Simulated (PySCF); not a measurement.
## Substituent effects on chemical shifts

Parent skeleton `[CH3:1][SiH2:2][CH:3]=[O:4]`; one hydrogen on atom 1 is replaced by X. Hydrogens on one atom are averaged.

- geometry: GFN2-xTB
- PBE0/pcSseg-1 with gauge-including orbitals
- program: PySCF 2.14.0 with density-fitted response routines
- fast rotation and ring inversion assumed for equivalent nuclei, non-relativistic, isolated molecule, one computed conformer

Referencing at the same level of theory: 13C (σref 186.93), 29Si (σref 349.16), 1H (σref 31.72) against TMS; 17O (σref 336.08) vs H2O.

**Question.** Order these by the shift of H(C1), most shielded first.
A. X = COCF3
B. X = NHCOCH3
C. X = C2H5
D. X = OSiH3
E. X = CH2OH

**Answer.** C (1.18 ppm), E (1.36 ppm), B (2.68 ppm), A (2.96 ppm), D (3.96 ppm).

**Question.** Order these by the shift of H(C3), most shielded first.
A. X = COCF3
B. X = 2-thienyl
C. X = CH2OH

**Answer.** B (11.90 ppm), A (12.21 ppm), C (12.44 ppm).

**Question.** Order these by the shift of C1, most shielded first.
A. X = 2-thienyl
B. X = NHCOCH3
C. X = OSiH3
D. X = COCF3
E. X = CH2OH

**Answer.** E (14.5 ppm), A (17.4 ppm), B (24.6 ppm), D (27.9 ppm), C (54.1 ppm).

Unscaled 17O shifts of doubly bonded oxygen tend to come out too high, by tens of ppm or more. Experimental scales use liquid or dissolved standards, which lie at an offset from isolated H2O (liquid H2O: subtract about 36 ppm).

Time and hardware: 7 timed runs behind this (PBE0/pcSseg-1 NMR shielding; inputs of 13 to 17 atoms) needed 31 to 71 s of wall time each (median 37 s), on one thread of Arm Neoverse N1. The hosts were shared with other jobs.
